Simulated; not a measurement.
All-electron atom: Cf+ in [Rn] 5f9 7s2 (not the ground configuration).

All-electron calculation, scalar-relativistic Kohn-Sham, BLYP, spin-unpolarised, spherical densities, finite nucleus; Fermi nuclear charge, rms radius 5.84 fm (estimated from 0.836 A^(1/3) + 0.57 fm). Program: a radial shooting solver on a logarithmic mesh with Libxc functionals.

Energy parts (hartree):
part                       energy
total                 -32913.9413
kinetic                39787.1216
electron-nucleus      -84267.3637
Hartree                12096.9297
exchange-correlation    -530.6290

Orbitals (lengths in bohr, moments of r in powers of bohr):
orbital  occ.  eigenvalue (hartree)      <r>
1s          2             -4979.886  0.01240
2s          2             -954.8568  0.05199
2p          6             -774.8017  0.04935
3s          2             -246.2486   0.1343
3p          6             -196.9858   0.1400
3d         10             -158.2513   0.1278
4s          2             -65.32263   0.2890
4p          6             -49.26864   0.3140
4d         10             -34.52385   0.3247
4f         14             -19.42212   0.3156
5s          2             -15.23788   0.5891
5p          6             -10.11837   0.6665
5d         10              -5.12078   0.7715
6s          2              -2.48697    1.290
6p          6              -1.27739    1.618
5f          9              -0.58767    1.139
7s          2              -0.39398    3.386

The highest occupied level is 7s at -10.721 eV. The electron density at the nucleus is 1.15e+07 e/bohr^3 (large components only). The density falls to 0.001 e/bohr^3 at r = 4.73 bohr.

The calculation behind this took 0.24 s on one thread (processor not recorded).
